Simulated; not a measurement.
Reactions of `CB(N)[SiH2][SiH3]`.

Isolated molecules relaxed with PBE0-D4/def2-TZVP; ΔE leaves out vibrations. CBS: MP2 limit from def2 TZ/QZ plus the TZ coupled-cluster correction, frozen cores. This one scheme is used for every species, atoms too. DFT in def2-TZVPP. Open shells (•) are unrestricted, without spin–orbit coupling. Spin–orbit coupling would lower the free atoms: a little for B, C, Si. One conformer a species, not always the lowest.

```tsv
reaction	PBE0-D4 (kJ/mol)	PBE-D4 (kJ/mol)	ωB97M-V (kJ/mol)	CCSD(T)/CBS(def2) (kJ/mol)
`CB(N)[SiH2][SiH3]` + `BNC=C` → `BN(C=C)[SiH2][SiH3]` + `CBN`	-25	-19	-39	-40
`CB(N)[SiH2][SiH3]` + H₂O → `CB(N)[SiH2]O` + SiH₄	-52	-48	-73	-66
`CB(N)[SiH2][SiH3]` + CH₃SH → `CSB(C)N` + disilane	-71	-68	-77	-76
`CB(N)[SiH2][SiH3]` → `B[SiH2][SiH](C)N`	119	120	114	111
`CB(N)[SiH2][SiH3]` → B• + C• + 10 H• + N• + 2 Si•	5130	5172	5149	5126
`CB(N)[SiH2][SiH3]` + `NC(N)O` → `NC(O)N[SiH3]` + `CB(N)[SiH3]`	-25	-20	-42	-38
`CB(N)[SiH2][SiH3]` + `C#N` → `CB(N)[SiH2]C#N` + SiH₄	-32	-29	-46	-41
`CB(N)[SiH2][SiH3]` + `C=N[SiH2]N` → `C=N[SiH2]N[SiH3]` + `CB(N)[SiH3]`	-32	-26	-49	-47
`CB(N)[SiH2][SiH3]` + PH₃ → `CB(N)P` + disilane	-19	-17	-21	-22
`CB(N)[SiH2][SiH3]` + H₂ → `CB(N)[SiH3]` + SiH₄	-3	2	-17	-12
```

Largest T1 diagnostic: 0.014, for `C#N`.

Wall-clock times of runs on species here: CCSD(T)/def2-TZVPP single point (21 runs), 0.1 s to 18 min each. They ran on 2 to 4 threads of various AMD EPYC, Arm Neoverse and Intel Xeon processors (where recorded), plus one NVIDIA H100 GPU for one of the runs. Some shared hosts and GPUs; development build.
